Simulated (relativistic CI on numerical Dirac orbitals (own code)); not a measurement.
Forbidden transitions in Es19+

These numbers are calculated, not measured: Dirac-Coulomb-Breit CI, orbitals from a KLI potential per configuration, QED by a radiative potential, unscaled Slater integrals (own radial code, finite nucleus).

Configurations in the expansion (outside the closed core [Xe] 4f14): 5d10 6s2, 5d10 6s 5f, 5d10 6s 6p, 5d10 6s 6d, 5d9 6s2 5f, 5d10 6s 6f, 5d10 5f 6d, 5d10 6p 6d, 5d10 5f 5g, 5d10 5f2, 5d9 5f3, 5d10 6p2, 5d9 5f 6p2, 5d10 5f 6p, 5d9 5f2 6p. Double excitations out of closed p, d and f shells are left out; levels of such configurations are missing from the list, as are those of other unlisted configurations, and high levels can miss mixing partners.

| λ vac (nm) | Lower | Upper | Type | A (s⁻¹) | E lower (cm⁻¹) | E upper (cm⁻¹) |
| --- | --- | --- | --- | --- | --- | --- |
| 8.8122 | 5d10 6s 5f 3F°_2 [2] | 5d9 6s2 5f 3G°_3 [84] | E2 | 4.00e+06 | 143830 | 1278615 |
| 8.8460 | 5d10 6s 5f 3F°_3 [3] | 5d9 6s2 5f 3G°_3 [84] | E2 | 6.25e+06 | 148156 | 1278615 |
| 8.8712 | 5d10 6s 5f 3F°_4 [4] | 5d9 6s2 5f 3G°_4 [86] | E2 | 5.79e+06 | 167140 | 1294381 |
| 8.8832 | 5d10 6s 5f 3F°_4 [4] | 5d9 6s2 5f 1F°_3 [85] | E2 | 6.08e+06 | 167140 | 1292862 |
| 8.9479 | 5d10 6s 5f 3F°_3 [3] | 5d9 6s2 5f 3D°_2 [82] | E2 | 4.07e+06 | 148156 | 1265733 |
| 8.9495 | 5d10 6s 5f 1F°_3 [5] | 5d9 6s2 5f 3G°_4 [86] | E2 | 5.51e+06 | 177004 | 1294381 |
| 8.9617 | 5d10 6s 5f 1F°_3 [5] | 5d9 6s2 5f 1F°_3 [85] | E2 | 5.12e+06 | 177004 | 1292862 |
| 8.9971 | 5d10 6s 5f 3F°_4 [4] | 5d9 6s2 5f 3G°_3 [84] | E2 | 1.70e+06 | 167140 | 1278615 |
| 9.0067 | 5d10 6s 5f 3F°_4 [4] | 5d9 6s2 5f 1H°_5 [83] | E2 | 3.91e+06 | 167140 | 1277420 |
| 9.0230 | 5d10 6s 5f 3F°_2 [2] | 5d9 6s2 5f 1D°_2 [81] | E2 | 2.02e+06 | 143830 | 1252108 |
| 9.0584 | 5d10 6s 5f 3F°_3 [3] | 5d9 6s2 5f 1D°_2 [81] | E2 | 4.13e+06 | 148156 | 1252108 |
| 9.0752 | 5d10 6s 5f 3F°_2 [2] | 5d9 6s2 5f 3H°_4 [80] | E2 | 5.97e+06 | 143830 | 1245733 |
| 9.0875 | 5d10 6s 5f 1F°_3 [5] | 5d9 6s2 5f 1H°_5 [83] | E2 | 6.91e+06 | 177004 | 1277420 |
| 9.1026 | 5d10 6s 5f 3F°_4 [4] | 5d9 6s2 5f 3D°_2 [82] | E2 | 6.33e+06 | 167140 | 1265733 |
| 9.1110 | 5d10 6s 5f 3F°_3 [3] | 5d9 6s2 5f 3H°_4 [80] | E2 | 4.50e+06 | 148156 | 1245733 |
| 9.2169 | 5d10 6s 5f 3F°_4 [4] | 5d9 6s2 5f 1D°_2 [81] | E2 | 2.45e+06 | 167140 | 1252108 |
| 9.3014 | 5d10 6s 5f 1F°_3 [5] | 5d9 6s2 5f 1D°_2 [81] | E2 | 2.18e+06 | 177004 | 1252108 |
| 32.823 | 5d10 6s 5f 3F°_4 [4] | 5d10 6s 6p 3P°_2 [25] | E2 | 7.65e+04 | 167140 | 471803 |
| 37.097 | 5d10 5f 6d 3H°_6 [61] | 5d10 5f 5g 3K°_8 [102] | E2 | 7.46e+04 | 1109014 | 1378576 |
| 42.248 | 5d10 6s 6p 3P°_1 [7] | 5d10 6s 6p 3P°_2 [25] | M1 | 1.23e+05 | 235103 | 471803 |

Terms are leading LS components. Brackets give the number of a level in order of energy, since labels repeat. The list gives strong lines, with weight on those to low levels, among the lowest 200 of 1417 levels, so that lines to higher ones, which can be the strongest, are missing. Levels whose partners in the same complex of configurations lie outside the list can be far off, and so can their lines. Rates are taken at the computed energies, electric ones in the length gauge.

At this charge transitions that keep the count of f electrons are usually good to a few per cent. Terms inside the open d or f shell come out 10 to 20 % too wide with unscaled integrals. Levels that differ in their count of f electrons can be misplaced by several ten thousand cm⁻¹, since the correlation energy of f electrons is missing or only estimated; rates across such gaps can be off by orders of magnitude.

LS names give the leading component of a level, which can be under half, so a name can repeat, a term be missing and a line seem to break the LS rules.

Cost: the calculation behind this took 3.2 s on one thread of Arm Neoverse N1. The host was shared with other jobs.
